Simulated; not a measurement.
## One elementary step

Start structure (GaH$_{5}$O$_{2}$, closed shell), relaxed at PBE0-D4/def2-TZVP:

```
8
angstrom
Ga -0.7160 -0.2797 -1.0851
H -0.3051 -1.7911 -1.3047
H -0.0282 0.8396 -1.9471
H -2.0596 0.0224 -0.3246
H 0.5118 -0.9231 1.2469
O 0.6741 -0.1957 0.6304
O 0.5340 0.9498 1.4642
H 1.3890 1.3776 1.3199
```

The step: H₂O₂ ([OH][OH]) + GaH₃ → GaH₃O₂ ([OH][O][GaH2]) + H₂; bonds formed: H2–H5; dative contacts that become bonds: Ga1–O6; bonds broken: Ga1–H2, H5–O6. Program: an electronic-structure code. Basis: def2-TZVPP and def2-QZVPP. Cores are frozen in the correlated methods. Filled d shells of the heavier atoms are correlated. The def2 sets are not built for correlating such inner shells, so the correlated values are less sure here. Extrapolation: Hartree–Fock as exp(−7.88 √X), correlation as X^−2.97. Energies below are by CCSD(T) at an estimated basis limit (MP2 extrapolated from triple and quadruple zeta, plus CCSD(T) − MP2 in triple zeta).

(1) What are the electronic barrier and the energy of the step, from the start structure to the end structure? (Judge from chemistry; the value comes from the calculation.)

No T1 diagnostic of these runs exceeds 0.016.

Results:

(1) By the calculation: Barrier 21.47 kcal/mol; step energy -1.90 kcal/mol (downhill); reverse barrier, their difference, 23.36 kcal/mol. Barrier and step energy count from the start structure, the reverse barrier from the end structure.

The saddle point: One imaginary mode of 1133i cm⁻¹.
```
  pair  start (Å)  saddle (Å)  end (Å)
Ga1–O6       2.21        2.01     1.81
 H2–H5       2.82        0.99     0.75
Ga1–H2       1.58        1.82     2.68
 H5–O6       0.97        1.31     2.82
```

Zero-point energy (harmonic, PBE0-D4): ZPE is 30.74 kcal/mol at the start and 28.09 kcal/mol at the saddle, so the barrier goes from 21.47 to 18.82 kcal/mol.

First-order rate constant out of the start structure at 298 K by transition-state theory, with harmonic vibrational free energies alone and no tunnelling: ΔA‡ = 19.51 kcal/mol, so k = (kB T/h) exp(−ΔA‡/kB T) ≈ 10^-2 s⁻¹ (an order of magnitude at best: rotation, the number of equivalent paths and anharmonicity are left out).

Labels in which every atom is bracketed show which atoms are joined, not bond orders.

For scale, one of the runs: CCSD(T)/def2-TZVPP, 180 basis functions, launched by `dft run in.yaml --threads 4 --pin off --events-out ev --progress --plain --max-ram 9574MiB`. Hardware: 4 CPU threads of an Arm Neoverse V2, shared host. Wall time 53 s; peak host memory 1.8 GiB.
